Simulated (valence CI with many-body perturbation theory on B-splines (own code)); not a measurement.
**Basis-set convergence for Mt³⁷⁺**

Calculated by valence CI with perturbative core correlation (CI+MBPT): four valence electrons over a frozen Dirac-Fock core [Xe] 4f14, a basis of 7 s, 7 p, 8 d, 6 f, 4 g, 1 h functions for each j, with the one-electron correlation potential Σ1 (screened to all orders), the two-electron term Σ2, the three-electron term Σ3, Breit, model QED; selected single and double excitations, second order for the rest, scaled by the run's own slope (own B-spline code, finite nucleus).

No measured spectrum was set against this ion. As an estimate, large intervals hold to a few tenths of a per cent, small ones and those within an open d or f shell to about a per cent. Only levels of the ground parity were solved; by the run's estimate the other parity begins above the list, which can be wrong where configurations are misplaced.

The reference run has the lowest level (5d3/2^4) J=0 and an ionisation energy of 1312.63 eV. Its largest variational space holds 17826 state functions.

Levels are named by their leading jj configuration (3d3/2^4 stands for four electrons in 3d with j = 3/2), which in mixed levels can hold well under half, so a name can repeat and another be missing. Letters in brackets count levels of one name in rising energy.

Changed runs:
A. basis 6 s, 6 p, 5 d, 5 f, 1 g
B. basis 5 s, 5 p, 4 d, 4 f

Excitation energies of the reference run in cm⁻¹, and shifts in cm⁻¹:

| Level | Reference | A | B |
| --- | --- | --- | --- |
| (5d3/2^3 5d5/2) J=1 | 248311 | -265 | -565 |
| (5d3/2^3 5d5/2) J=4 | 281062 | -51 | +411 |
| (5d3/2^3 5d5/2) J=2 | 287745 | -119 | +553 |
| (5d3/2^3 5d5/2) J=3 | 295148 | -87 | +702 |
| (5d3/2^2 5d5/2^2) J=2 [a] | 518189 | -343 | -352 |
| (5d3/2^2 5d5/2^2) J=0 [a] | 519349 | -310 | -690 |
| (5d3/2^2 5d5/2^2) J=4 [a] | 528953 | -283 | -190 |
| (5d3/2^2 5d5/2^2) J=3 [a] | 531455 | -329 | -142 |
| (5d3/2^2 5d5/2^2) J=5 | 543258 | -193 | +370 |
| (5d3/2^2 5d5/2^2) J=6 | 553139 | -111 | +703 |
| (5d3/2^2 5d5/2^2) J=1 | 553592 | -200 | +566 |
| (5d3/2^2 5d5/2^2) J=3 [b] | 560647 | -138 | +877 |
| Ionisation energy (eV) | 1312.63 | -0.07 | -0.16 |

Time and hardware: 3 timed runs behind this needed 44 to 64 s of wall time each, on one thread of Arm Neoverse V2. The hosts were shared, so the times are rough.
